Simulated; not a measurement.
Two structures of CH$_{7}$Cl$_{2}$NSi, closed shell, reached by relaxing down either side of one saddle point (PBE0-D4/def2-TZVP). Energies are electronic, without zero-point energy. Program: an electronic-structure code. Basis: def2-TZVPP and def2-QZVPP. Cores are frozen in the correlated methods. Extrapolation: Hartree–Fock as exp(−7.88 √X), correlation as X^−2.97. First:

Si1  (0.239, -0.800, -1.102)
Cl2  (0.923, -2.325, 0.379)
H3  (-1.098, -1.406, -1.172)
H4  (1.405, -1.028, -1.967)
Cl5  (-0.425, 0.963, -2.299)
H6  (1.284, 0.102, 0.875)
N7  (0.521, 0.457, 0.301)
C8  (-0.688, 0.644, 1.134)
H9  (0.779, 1.341, -0.135)
H10  (-0.954, -0.318, 1.567)
H11  (-1.491, 1.002, 0.492)
H12  (-0.494, 1.367, 1.926)
(Å)

Second:

```xyz
12
angstrom
Si -0.0518 -0.3494 -1.4754
Cl 1.7221 -1.8974 1.7157
H -0.8978 -1.5326 -1.2230
H 1.2014 -0.6460 -2.1972
Cl -1.1601 0.9475 -2.6298
H 1.1720 -0.9631 0.9409
N 0.3770 0.3244 0.0577
C -0.6661 0.7149 1.0052
H 1.1278 1.0034 0.0246
H -1.4185 -0.0747 1.0547
H -1.1649 1.6463 0.7224
H -0.2408 0.8267 2.0043
```

Which bonds change from the first to the second?

SiH₂Cl₂ ([Cl][SiH2][Cl]) + CH₅N ([CH3][NH2]) → CH₆ClNSi ([CH3][NH][SiH2][Cl]) + HCl; bonds formed: Cl2–H6; dative contacts that become bonds: Si1–N7; bonds broken: Si1–Cl2, H6–N7.

Give the saddle point's structure and its height above each. (Judge from chemistry; the value comes from the calculation.)

By the calculation: 0.485 eV above the first and 0.189 eV above the second (CCSD(T) at an estimated basis limit (MP2 extrapolated from triple and quadruple zeta, plus CCSD(T) − MP2 in triple zeta)).
```
12
angstrom
Si 0.0594 -0.4910 -1.3272
Cl 1.5098 -2.1286 0.9068
H -0.8913 -1.5702 -1.0351
H 1.3263 -0.8279 -1.9884
Cl -0.9119 0.9068 -2.4887
H 1.0053 -0.6048 0.7092
N 0.4394 0.3468 0.2203
C -0.6966 0.7496 1.0621
H 1.0983 1.1095 0.0931
H -1.2591 -0.1467 1.3267
H -1.3521 1.4501 0.5415
H -0.3272 1.2063 1.9799
```

The T1 diagnostic stays at or below 0.010.

The step is the kind of exchange with an N–H group that builds nitride films in atomic layer and chemical vapour deposition.

Labels in which every atom is bracketed show which atoms are joined, not bond orders.

For scale, one of the runs: CCSD(T)/def2-TZVPP, 286 basis functions, launched by `dft run in.yaml --threads 8 --pin off --events-out ev --progress --plain --max-ram 19148MiB`. The run took 2.6 min on 8 CPU threads of an Arm Neoverse V2 (shared host), with 8.2 GiB of host memory at its peak.
